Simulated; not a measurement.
Two members of one family (Series SnHX3), computed with an electronic-structure code in the gas phase; def2 core potentials for Sn, no spin–orbit coupling. The two geometries come from different levels. Binding counts from free atoms in the multiplicity of their measured ground term, without zero-point energy. A dash marks a value that wasn't run or was left out as unsound. The structures are stationary points that may keep the symmetry of their start. Remarks come from the PBE and PBE0 runs and from stability tests at other levels; not every state was tested. HOMO above LUMO (over both spins in singlets and doublets, within one spin in higher multiplets; at PBE or PBE0), or a gap under 0.15 eV within one spin, warns that the state may not be the lowest or that an electron is smeared out.

First: SnHEt3 (singlet, charge 0, r2SCAN-D4/def2-SVP geometry).

```csv
atom,x (Å),y (Å),z (Å)
Sn1,0.034,-0.315,-0.163
H2,0.208,-1.845,-0.956
C3,1.523,-0.173,1.417
C4,2.960,-0.299,0.914
H5,1.295,-0.956,2.160
H6,1.367,0.795,1.927
H7,3.692,-0.225,1.738
H8,3.135,-1.266,0.413
H9,3.213,0.491,0.188
C10,-1.969,-0.188,0.680
C11,-2.275,-1.292,1.689
H12,-2.685,-0.212,-0.160
H13,-2.064,0.809,1.143
H14,-3.296,-1.203,2.099
H15,-2.194,-2.294,1.237
H16,-1.581,-1.268,2.546
C17,0.336,1.267,-1.629
C18,-0.635,1.199,-2.806
H19,1.382,1.203,-1.975
H20,0.242,2.228,-1.095
H21,-0.458,2.011,-3.532
H22,-0.544,0.247,-3.357
H23,-1.685,1.284,-2.479
```

```json
{"level": "PBE-D4/def2-SVP", "HOMO (eV)": "-5.97", "LUMO (eV)": "0.35", "gap (eV)": "6.32", "vertical triplet (eV)": "–", "binding per atom (eV)": "3.90"}
{"level": "PBE-D4/def2-TZVP", "HOMO (eV)": "-6.03", "LUMO (eV)": "-0.09", "gap (eV)": "5.94", "vertical triplet (eV)": "5.74", "binding per atom (eV)": "3.88"}
{"level": "r2SCAN-D4/def2-TZVP", "HOMO (eV)": "-6.24", "LUMO (eV)": "0.39", "gap (eV)": "6.62", "vertical triplet (eV)": "5.94", "binding per atom (eV)": "3.84"}
{"level": "PBE0-D4/def2-SVP", "HOMO (eV)": "-7.15", "LUMO (eV)": "1.27", "gap (eV)": "8.42", "vertical triplet (eV)": "–", "binding per atom (eV)": "3.87"}
{"level": "PBE0-D4/def2-TZVP", "HOMO (eV)": "-7.16", "LUMO (eV)": "0.72", "gap (eV)": "7.88", "vertical triplet (eV)": "6.13", "binding per atom (eV)": "3.85"}
```

Remarks: gap within one spin near zero at PBE or PBE0 (triplet).

Second: SnH(OtBu)3 (singlet, charge 0, PBE-D4/def2-SVP geometry).

```xyz
44

Sn    0.388    0.128    1.198
H     0.942    0.299    2.829
O     1.781   -0.801    0.072
C     2.676   -0.091   -0.813
C     3.308    1.105   -0.086
C     3.746   -1.123   -1.192
C     1.905    0.383   -2.055
H     4.057    1.617   -0.724
H     2.532    1.858    0.174
H     3.820    0.771    0.841
H     4.275   -1.477   -0.285
H     4.489   -0.688   -1.890
H     3.274   -2.000   -1.679
H     1.121    1.108   -1.757
H     1.423   -0.478   -2.561
H     2.580    0.881   -2.782
O     0.019    1.942    0.397
C    -1.313    2.457    0.188
C    -2.142    2.328    1.476
C    -1.104    3.932   -0.177
C    -1.990    1.697   -0.963
H    -3.144    2.788    1.360
H    -2.301    1.258    1.730
H    -1.628    2.833    2.319
H    -0.589    4.462    0.648
H    -2.073    4.436   -0.371
H    -0.475    4.015   -1.085
H    -2.111    0.630   -0.691
H    -1.377    1.764   -1.884
H    -2.995    2.113   -1.184
O    -1.306   -0.964    1.134
C    -1.332   -2.353    0.737
C    -0.251   -3.143    1.492
C    -2.734   -2.840    1.128
C    -1.114   -2.463   -0.780
H    -0.306   -4.227    1.259
H     0.763   -2.797    1.197
H    -0.376   -3.021    2.587
H    -2.887   -2.731    2.219
H    -2.874   -3.906    0.855
H    -3.504   -2.238    0.608
H    -0.109   -2.079   -1.046
H    -1.878   -1.870   -1.323
H    -1.185   -3.516   -1.121
```

Problem. Estimate the same table for the second.

Solution. 
```json
{"level": "PBE-D4/def2-SVP", "HOMO (eV)": "-5.89", "LUMO (eV)": "-1.80", "gap (eV)": "4.09", "vertical triplet (eV)": "–", "binding per atom (eV)": "4.21"}
{"level": "PBE-D4/def2-TZVP", "HOMO (eV)": "-6.03", "LUMO (eV)": "-1.96", "gap (eV)": "4.07", "vertical triplet (eV)": "3.98", "binding per atom (eV)": "4.17"}
{"level": "r2SCAN-D4/def2-TZVP", "HOMO (eV)": "-6.33", "LUMO (eV)": "-1.72", "gap (eV)": "4.61", "vertical triplet (eV)": "4.25", "binding per atom (eV)": "4.10"}
{"level": "PBE0-D4/def2-SVP", "HOMO (eV)": "-7.44", "LUMO (eV)": "-0.84", "gap (eV)": "6.60", "vertical triplet (eV)": "–", "binding per atom (eV)": "4.14"}
{"level": "PBE0-D4/def2-TZVP", "HOMO (eV)": "-7.52", "LUMO (eV)": "-0.98", "gap (eV)": "6.53", "vertical triplet (eV)": "4.73", "binding per atom (eV)": "4.10"}
```

Wall times: PBE0-D4/def2-SVP single point (2 runs, 23 to 44 atoms), 2.7 to 2.9 s each; PBE-D4/def2-SVP single point (2 runs, 23 to 44 atoms), 2.4 to 4.5 s each; PBE-D4/def2-TZVP single point (6 runs, 23 to 44 atoms), 3.2 to 7 s each; PBE0-D4/def2-TZVP single point (7 runs, 23 to 44 atoms), 4.6 to 14 s each; r2SCAN-D4/def2-TZVP single point (4 runs, 23 to 44 atoms), 4.2 to 8 s each; r2SCAN-D4/def2-SVP relaxation (23 atoms), 12 s; PBE-D4/def2-SVP relaxation (44 atoms), 44 s. They ran on one NVIDIA H100 GPU, with 2 threads of AMD EPYC 7R13. Launch command of the longest: `dft run in.yaml --threads 2 --pin off --events-out ev --progress --plain --max-ram 22528MiB --backend cuda --devices 0, --max-vram 18GiB`. This isn't a like-for-like benchmark. The hosts and some GPUs were shared with other jobs. The program was a development build.
